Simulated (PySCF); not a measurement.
C₂H₇MgNO (SMILES C[N](C)[Mg][OH]), singlet, at a GFN2-xTB geometry (such geometries of metal compounds can be far from the true shape); PySCF with M062X/6-31G, COSMO(acetonitrile).

PySCF was given this input:
```python
from pyscf import gto, scf, dft, solvent

mol = gto.Mole()
mol.atom = '''
    Mg    0.28127382    0.64091694   -1.04204100
    O     1.84991306    0.96613139   -0.41869814
    H     2.71250343    1.35780111   -0.49743233
    N    -0.91319110   -0.40873840    0.07165394
    C    -1.21366878    0.24860502    1.31424671
    C    -0.40578288   -1.73163651    0.31435016
    H    -1.97766872   -0.33173794    1.84794564
    H    -0.33959216    0.34001289    1.97916562
    H    -1.60741060    1.24656560    1.11269086
    H     0.50879236   -1.73949642    0.92914514
    H    -1.16930472   -2.31315135    0.84745737
    H    -0.19286223   -2.22069064   -0.63805393
'''
mol.basis = '6-31g'
mol.verbose = 4
mol.build()

mf = dft.RKS(mol)
mf.xc = 'm062x'
mf = mf.PCM()
mf.with_solvent.method = 'COSMO'
mf.with_solvent.eps = 35.688
mf.kernel()
```

### Question
What does PySCF print? Leave out banner, timings and long lists.

### Answer

```
PySCF version 2.14.0

[INPUT] verbose = 4
[INPUT] num. atoms = 12
[INPUT] num. electrons = 46
[INPUT] charge = 0
[INPUT] spin (= nelec alpha-beta = 2S) = 0
[INPUT] symmetry False subgroup None
[INPUT] Mole.unit = angstrom
[INPUT] Symbol           X                Y                Z      unit          X                Y                Z       unit  Magmom
[INPUT]  1 Mg     0.281273820000   0.640916940000  -1.042041000000 AA    0.531530485810   1.211157485194  -1.969172100568 Bohr   0.0
[INPUT]  2 O      1.849913060000   0.966131390000  -0.418698140000 AA    3.495829037656   1.825723727445  -0.791224813465 Bohr   0.0
[INPUT]  3 H      2.712503430000   1.357801110000  -0.497432330000 AA    5.125888594643   2.565872229530  -0.940010869204 Bohr   0.0
[INPUT]  4 N     -0.913191100000  -0.408738400000   0.071653940000 AA   -1.725681078390  -0.772403632593   0.135406322346 Bohr   0.0
[INPUT]  5 C     -1.213668780000   0.248605020000   1.314246710000 AA   -2.293501600135   0.469795400992   2.483566342011 Bohr   0.0
[INPUT]  6 C     -0.405782880000  -1.731636510000   0.314350160000 AA   -0.766818509237  -3.272318751198   0.594035709613 Bohr   0.0
[INPUT]  7 H     -1.977668720000  -0.331737940000   1.847945640000 AA   -3.737252245919  -0.626893851727   3.492111152684 Bohr   0.0
[INPUT]  8 H     -0.339592160000   0.340012890000   1.979165620000 AA   -0.641736176449   0.642531240922   3.740080976955 Bohr   0.0
[INPUT]  9 H     -1.607410600000   1.246565600000   1.112690860000 AA   -3.037565803723   2.355667580304   2.102680986707 Bohr   0.0
[INPUT] 10 H      0.508792360000  -1.739496420000   0.929145140000 AA    0.961478214671  -3.287171828461   1.755829844571 Bohr   0.0
[INPUT] 11 H     -1.169304720000  -2.313151350000   0.847457370000 AA   -2.209665676961  -4.371222536168   1.601462331544 Bohr   0.0
[INPUT] 12 H     -0.192862230000  -2.220690640000  -0.638053930000 AA   -0.364456794473  -4.196497116985  -1.205747180402 Bohr   0.0

nuclear repulsion = 208.448127044137
number of shells = 41
number of NR pGTOs = 162
number of NR cGTOs = 63
basis = 6-31g
ecp = {}

******** <class 'pyscf.solvent._attach_solvent.PCMRKS'> ********
method = PCMRKS
initial guess = minao
damping factor = 0
level_shift factor = 0
DIIS = <class 'pyscf.scf.diis.CDIIS'>
diis_start_cycle = 1
diis_space = 8
diis_damp = 0
SCF conv_tol = 1e-09
SCF conv_tol_grad = None
SCF max_cycles = 50
direct_scf = True
direct_scf_tol = 1e-13
XC library pyscf.dft.libxc version 7.1.2
    S. Lehtola, C. Steigemann, M. J. T. Oliveira, and M. A. L. Marques,  SoftwareX 7, 1–5 (2018)
XC functionals = m062x
    Y. Zhao and D. G. Truhlar,  Theor. Chem. Acc. 120, 215 (2008)
    Y. Zhao and D. G. Truhlar,  Theor. Chem. Acc. 120, 215 (2008)
radial grids:
    Treutler-Ahlrichs [JCP 102, 346 (1995); DOI:10.1063/1.469408] (M4) radial grids

becke partition: Becke, JCP 88, 2547 (1988); DOI:10.1063/1.454033
pruning grids: <function nwchem_prune>
grids dens level: 3
symmetrized grids: False
atomic radii adjust function: <function treutler_atomic_radii_adjust>
small_rho_cutoff = 0
******** <class 'pyscf.solvent.pcm.PCM'> (In testing) ********

WARN: PCM is an experimental feature. It is still in testing.
Features and APIs may be changed in the future.

lebedev_order = 29 (302 grids per sphere)
eps = 35.688
frozen = False
Set gradient conv threshold to 3.16228e-05
Initial guess from minao.
tot grids = 143456
PCM E_diel = -0.0012598196419233
Solvent Energy = -0.0012598196419233
init E= -410.712710721265
  HOMO = -0.234430267301857  LUMO = -0.101283573204181  gap/eV = 3.62311
PCM E_diel = -0.0464643518339398
Solvent Energy = -0.0464643518339398
cycle= 1 E= -410.17142529984  delta_E= 0.541  |g|= 0.822  |ddm|= 3.02
  HOMO = -0.153099595794596  LUMO = 0.0170799996498754  gap/eV = 4.63082
PCM E_diel = -0.0250105219043122
Solvent Energy = -0.0250105219043122
cycle= 2 E= -410.082637109585  delta_E= 0.0888  |g|= 1.08  |ddm|= 1.44
  HOMO = -0.220212664610077  LUMO = -0.0086420088013508  gap/eV = 5.75713
PCM E_diel = -0.0393130666404373
Solvent Energy = -0.0393130666404373
cycle= 3 E= -410.312325220845  delta_E= -0.23  |g|= 0.0587  |ddm|= 0.809
  HOMO = -0.231907908893144  LUMO = -0.00252450881281163  gap/eV = 6.24184
PCM E_diel = -0.0397700774451129
Solvent Energy = -0.0397700774451129
cycle= 4 E= -410.312957105882  delta_E= -0.000632  |g|= 0.0385  |ddm|= 0.0912
  HOMO = -0.224968541941379  LUMO = -0.000793860573344185  gap/eV = 6.10010
PCM E_diel = -0.0397017817666211
Solvent Energy = -0.0397017817666211
cycle= 5 E= -410.31331770107  delta_E= -0.000361  |g|= 0.00473  |ddm|= 0.0414
  HOMO = -0.225145588693752  LUMO = -0.000322796141787984  gap/eV = 6.11774
PCM E_diel = -0.0398325262942375
Solvent Energy = -0.0398325262942375
cycle= 6 E= -410.313338300448  delta_E= -2.06e-05  |g|= 0.00299  |ddm|= 0.0161
  HOMO = -0.225076953280116  LUMO = -0.000161921144146593  gap/eV = 6.12025
PCM E_diel = -0.0399081993188542
Solvent Energy = -0.0399081993188542
cycle= 7 E= -410.313343886418  delta_E= -5.59e-06  |g|= 0.000611  |ddm|= 0.00753
  HOMO = -0.225063225454241  LUMO = -7.295702067589e-05  gap/eV = 6.12230
PCM E_diel = -0.0399447764072789
Solvent Energy = -0.0399447764072789
cycle= 8 E= -410.313344755845  delta_E= -8.69e-07  |g|= 7.01e-05  |ddm|= 0.00503
  HOMO = -0.225065684917308  LUMO = -7.84347531672669e-05  gap/eV = 6.12221
PCM E_diel = -0.0399437862475741
Solvent Energy = -0.0399437862475741
cycle= 9 E= -410.313344763252  delta_E= -7.41e-09  |g|= 1.7e-05  |ddm|= 0.000402
  HOMO = -0.225069401521778  LUMO = -8.35621454651214e-05  gap/eV = 6.12218
PCM E_diel = -0.0399428092425593
Solvent Energy = -0.0399428092425593
cycle= 10 E= -410.313344763621  delta_E= -3.7e-10  |g|= 3.65e-06  |ddm|= 8.1e-05
  HOMO = -0.225070009640739  LUMO = -8.44030526385708e-05  gap/eV = 6.12217
PCM E_diel = -0.0399426581013769
Solvent Energy = -0.0399426581013769
Extra cycle  E= -410.313344763633  delta_E= -1.17e-11  |g|= 2.3e-06  |ddm|= 1.27e-05
converged SCF energy = -410.313344763633
```
